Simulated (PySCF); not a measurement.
**A single-point calculation**

Pb(ox) (singlet). PySCF 2.14.0, RHF HF, Pb def2-SVP with ECP60, O def2-SVP, C def2-SVP; non-relativistic Hamiltonian with scalar-relativistic core potentials where named; density fitting; no spin-orbit coupling. Purpose: level HF.

```python
mol = gto.M(atom='''
Pb     0.00000     0.00000    -0.63023
O      1.35793    -0.00000     1.03069
O     -1.35793     0.00000     1.03069
C      0.78310    -0.00000     2.23088
C     -0.78310     0.00000     2.23088
O      1.39172    -0.00000     3.26107
O     -1.39172     0.00000     3.26107''',
    basis={'Pb': 'def2-SVP', 'O': 'def2-SVP', 'C': 'def2-SVP'},
    ecp={'Pb': 'def2-SVP'},
    charge=0, spin=0)
mf = scf.RHF(mol)
mf = mf.density_fit()  # fitting sets: Pb def2-universal-JKFIT, O def2-universal-JKFIT, C def2-universal-JKFIT
mf.conv_tol = 1e-08; mf.max_cycle = 55
mf.kernel(dm0)  # dm0: converged density of the relaxed state
mf.nuc_grad_method().kernel()
```

Run from Python with OMP_NUM_THREADS=2; the lines above give its settings. Where DIIS fails, smearing, a level shift and second-order steps follow.
It took 2.7 s on 2 threads of Arm Neoverse V1 (shared host), from an already converged density.

Problem. Where do the frontier levels lie, over both spins?

Solution. HOMO -11.29 eV, LUMO -1.11 eV. 

Problem. What does the SCF print?

Solution. 
```
init E= -566.719419860064
cycle= 1 E= -566.763944624051  delta_E= -0.0445  |g|= 0.126  |ddm|= 0.683
cycle= 2 E= -566.767330525428  delta_E= -0.00339  |g|= 0.0624  |ddm|= 0.159
cycle= 3 E= -566.768260521462  delta_E= -0.00093  |g|= 0.0236  |ddm|= 0.0651
cycle= 4 E= -566.768439153854  delta_E= -0.000179  |g|= 0.00578  |ddm|= 0.032
...
cycle= 8 E= -566.768456873286  delta_E= -5.98e-08  |g|= 8.48e-05  |ddm|= 0.000717
cycle= 9 E= -566.768456878173  delta_E= -4.89e-09  |g|= 2.83e-05  |ddm|= 0.000196
Extra cycle  E= -566.768456878582  delta_E= -4.09e-10  |g|= 1.34e-05  |ddm|= 4.92e-05
converged SCF energy = -566.768456878582
```

Problem. What are the Mulliken charges and spins?

Solution. 
```tsv
atom	charge (e)	spin (e)
Pb1	1.240	0.000
O2	-0.727	0.000
O3	-0.727	0.000
C4	0.439	0.000
C5	0.439	0.000
O6	-0.333	0.000
O7	-0.333	0.000
```

Problem. What forces act on the atoms (eV/Å)?

Solution. 
```
Pb   0.00  0.00  0.17
O   -1.23  0.00  0.68
O    1.23  0.00  0.68
C    1.67  0.00  1.10
C   -1.67  0.00  1.10
O   -1.24  0.00 -1.86
O    1.24  0.00 -1.86
```


The geometry was relaxed with PBE0 (Pb def2-SVP with ECP60, O def2-SVP, C def2-SVP).
